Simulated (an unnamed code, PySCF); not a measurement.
CH$_{5}$BrGaNO, singlet, at a GFN2-xTB geometry (such geometries of metal compounds can be far from the true shape). Base run: CASSCF(4,5)/STO-3G in PySCF.

Input for PySCF:
```python
from pyscf import gto, scf, mcscf
import numpy

mol = gto.M(
    atom='''
Ga    0.52629854    0.22233862    0.00214469
Br   -1.60428428   -0.05605904    0.67447190
O     0.81923501   -0.78809870   -1.38646626
C     1.83236493   -1.16047167   -2.29740100
H     1.94056187   -2.24735438   -2.27004300
H     1.53406669   -0.85252062   -3.30262886
H     2.79658165   -0.70429322   -2.05740473
N     1.72475889    1.23245978    0.96183743
H     1.37217102    1.94768886    1.58632611
H     2.56993219    1.56645006    0.51402236
''',
    basis='sto-3g',
    verbose=4,
)

mf = scf.RHF(mol)
mf.kernel()
mc = mcscf.CASSCF(mf, 5, 4)
mc.fix_spin_(ss=0.0)
mc.kernel()
occ = numpy.linalg.eigvalsh(mc.fcisolver.make_rdm1(mc.ci, mc.ncas, mc.nelecas))[::-1]
ss = mc.fcisolver.spin_square(mc.ci, mc.ncas, mc.nelecas)[0]
print('natural occupations', occ.round(4), ' <S^2>', round(ss, 4))
```

Programs used: unnamed code, PySCF; a row that names a program was run with it.

Each row names what was changed in the base input (with any setting that the change needs).

```csv
change,ΔE vs base (mEh),natural occupations,<S^2> of the state,outcome
base,0.000,1.97 1.97 0.03 0.03 0.00,0.00,converged
code = unnamed,-5.421,-,-,converged
conv_tol = 1e-5,0.001,1.97 1.97 0.03 0.03 0.00,0.00,converged
"active space = 8 electrons, 6 orbitals",-,-,-,not converged
"active space = 8 electrons, 8 orbitals",-,-,-,not converged
"active space = 10 electrons, 9 orbitals",-,-,-,not converged
"active space = 6 electrons, 4 orbitals",-,-,-,not converged
solver = newton,0.000,1.97 1.97 0.03 0.03 0.00,0.00,converged
correction = SC-NEVPT2,?,1.97 1.97 0.03 0.03 0.00,0.00,converged
orbitals = fixed (CASCI); correction = SC-NEVPT2,?,?,0.00,converged
fix_spin_ = off,0.000,1.97 1.97 0.03 0.03 0.00,0.00,converged
```

### Question
What belongs in the gaps?

### Answer

- correction = SC-NEVPT2, ΔE vs base (mEh): -166.0
- orbitals = fixed (CASCI); correction = SC-NEVPT2, ΔE vs base (mEh): -161.5
- orbitals = fixed (CASCI); correction = SC-NEVPT2, natural occupations: 2.00 1.99 0.01 0.00 0.00

Active orbitals are taken around the Fermi level unless the row says otherwise; CASSCF can end in different local minima, and two programs can end on different orbitals. State-averaged rows give the lowest state.
